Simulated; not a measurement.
Reactions of C2H8S2Si, SMILES `CCSS[SiH3]`.

Computed with an electronic-structure code on PBE0-D4/def2-TZVP structures; ΔE is electronic, products minus reactants. CCSD(T)/CBS is the MP2 limit (def2-TZVPP, def2-QZVPP) plus CCSD(T) − MP2 in def2-TZVPP, frozen cores. This one scheme is used for every species. DFT in def2-TZVPP. For Se, Ti outer-core shells are correlated without core-valence functions, which leaves a few kJ/mol of doubt a bond. Scalar relativity is left out up to krypton. One conformer a species, not always the lowest.

```json
{"reaction": "`CCSS[SiH3]` + `O[SiH2][AlH2]` → `CO[SiH2][AlH2]` + `CSS[SiH3]`", "HF/CBS(def2) (kcal/mol)": "10.4", "ωB97M-V (kcal/mol)": "13.3", "CCSD(T)/CBS(def2) (kcal/mol)": "14.4"}
{"reaction": "`CCSS[SiH3]` + `[OH][Ti]([F])([F])[SeH]` → `C[O][Ti]([F])([F])[SeH]` + `CSS[SiH3]`", "HF/CBS(def2) (kcal/mol)": "6.6", "ωB97M-V (kcal/mol)": "10.2", "CCSD(T)/CBS(def2) (kcal/mol)": "9.9"}
{"reaction": "`CCSS[SiH3]` + `C=CS` → `C=CSCC` + `[SiH3]SS`", "HF/CBS(def2) (kcal/mol)": "1.3", "ωB97M-V (kcal/mol)": "1.3", "CCSD(T)/CBS(def2) (kcal/mol)": "1.4"}
{"reaction": "`CCSS[SiH3]` + `O[CH2][ZnH]` → `[SiH3]O[CH2][ZnH]` + `CCSS`", "HF/CBS(def2) (kcal/mol)": "-14.9", "ωB97M-V (kcal/mol)": "-9.3", "CCSD(T)/CBS(def2) (kcal/mol)": "-8.9"}
{"reaction": "`CCSS[SiH3]` + `CO[SiH](O)F` → `CO[SiH](F)O[SiH3]` + `CCSS`", "HF/CBS(def2) (kcal/mol)": "-18.0", "ωB97M-V (kcal/mol)": "-10.9", "CCSD(T)/CBS(def2) (kcal/mol)": "-10.8"}
```

Largest T1 diagnostic: 0.023, for `[OH][Ti]([F])([F])[SeH]`.

Wall-clock times of runs on species here (7 to 13 atoms): PBE0-D4/def2-TZVPP single point (14 runs), 0.75 to 12 s each on 2 to 4 threads, plus one NVIDIA H100 GPU for 3 of the runs; CCSD(T)/def2-QZVPP single point, 5.6 min on 4 threads. They ran on various AMD EPYC, Arm Neoverse and Intel Xeon processors (where recorded). Some hosts and some GPUs were shared with other jobs. The program was a development build.
